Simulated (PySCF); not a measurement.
**`CC[C@@H](F)CS[C@H](C)F`: 4 charge schemes on one density**

C₆H₁₂F₂S.
Structure used (GFN2-xTB), in Å, numbered top down from 1:
```xyz
21
C6H12F2S angstrom
C     -3.336   -0.493    0.043
C     -2.385    0.605    0.498
C     -0.988    0.462   -0.106
F     -0.321    1.668    0.058
C     -0.171   -0.643    0.547
S      1.306   -1.119   -0.417
C      2.505    0.110    0.218
C      3.780    0.061   -0.594
F      2.774   -0.178    1.536
H     -4.331   -0.306    0.438
H     -3.011   -1.470    0.393
H     -3.398   -0.521   -1.043
H     -2.303    0.610    1.587
H     -2.775    1.577    0.188
H     -1.048    0.304   -1.191
H     -0.768   -1.549    0.619
H      0.162   -0.345    1.541
H      2.032    1.097    0.207
H      3.563    0.311   -1.628
H      4.207   -0.938   -0.549
H      4.498    0.773   -0.191
```

Density: PBE0/pcSseg-1 (PySCF); schemes: Mulliken, IAO, Hirshfeld and ESP-fitted. One conformer (not necessarily the lowest) at the GFN2-xTB geometry, without solvent, vibrations or thermal averaging.

**Question.** Give the atomic charges in each scheme.

**Answer.** In e:

| atom | environment | Mulliken | IAO | Hirshfeld | ESP-fitted |
| --- | --- | --- | --- | --- | --- |
| C1 | methyl carbon | -0.292 | -0.420 | -0.113 | -0.266 |
| C2 | chain CH2 carbon | -0.262 | -0.270 | -0.075 | -0.012 |
| C3 | sp3 C–F carbon | +0.187 | +0.184 | +0.060 | +0.502 |
| F4 | alkyl fluorine | -0.341 | -0.338 | -0.109 | -0.358 |
| C5 | sp3 carbon bound to sulfur | -0.345 | -0.357 | -0.082 | -0.334 |
| S6 | sulfide sulfur | -0.009 | +0.051 | -0.014 | -0.238 |
| C7 | sp3 C–F carbon | +0.011 | +0.101 | +0.058 | +0.188 |
| C8 | methyl carbon | -0.242 | -0.439 | -0.128 | -0.567 |
| F9 | alkyl fluorine | -0.320 | -0.323 | -0.117 | -0.204 |
| H10 | methyl hydrogen | +0.126 | +0.151 | +0.048 | +0.087 |
| H11 | methyl hydrogen | +0.115 | +0.135 | +0.040 | +0.047 |
| H12 | methyl hydrogen | +0.116 | +0.141 | +0.042 | +0.071 |
| H13 | methylene hydrogen | +0.121 | +0.138 | +0.041 | +0.018 |
| H14 | methylene hydrogen | +0.136 | +0.150 | +0.043 | +0.031 |
| H15 | methine hydrogen | +0.111 | +0.136 | +0.032 | -0.017 |
| H16 | methylene hydrogen | +0.168 | +0.163 | +0.050 | +0.202 |
| H17 | methylene hydrogen | +0.173 | +0.167 | +0.045 | +0.127 |
| H18 | methine hydrogen | +0.152 | +0.156 | +0.033 | +0.168 |
| H19 | methyl hydrogen | +0.129 | +0.160 | +0.050 | +0.171 |
| H20 | methyl hydrogen | +0.131 | +0.157 | +0.044 | +0.210 |
| H21 | methyl hydrogen | +0.137 | +0.159 | +0.052 | +0.174 |

Mean size of the charges over all atoms: IAO 0.205 e, ESP-fitted 0.190 e, Mulliken 0.173 e, Hirshfeld 0.061 e. Each set sums to the total charge, 0, to within 0.001 e. The Mulliken scheme gives each basis function's population to the atom it is centred on and halves the overlap population of two atoms between them.

Lowest charge. The schemes don't all agree: Mulliken C5 (-0.345); IAO C8 (-0.439); Hirshfeld C8 (-0.128); ESP-fitted C8 (-0.567).

Highest charge. All schemes agree: Mulliken C3 (+0.187); IAO C3 (+0.184); Hirshfeld C3 (+0.060); ESP-fitted C3 (+0.502).

**Question.** How many electrons does the Mulliken scheme count on F4?

**Answer.** Z − q = 9 − (-0.341) = 9.341.

**Question.** Sum the charges by element, for elements with more than one atom.

**Answer.** 
```
element  atoms  Mulliken     IAO  Hirshfeld  ESP-fitted
      C      6    -0.944  -1.202     -0.280      -0.489
      F      2    -0.662  -0.661     -0.226      -0.562
      H     12    +1.615  +1.812     +0.521      +1.289
```

These values come from a run that also computed NMR shieldings. The run took about 40 s of CPU time (one thread, shared machine).
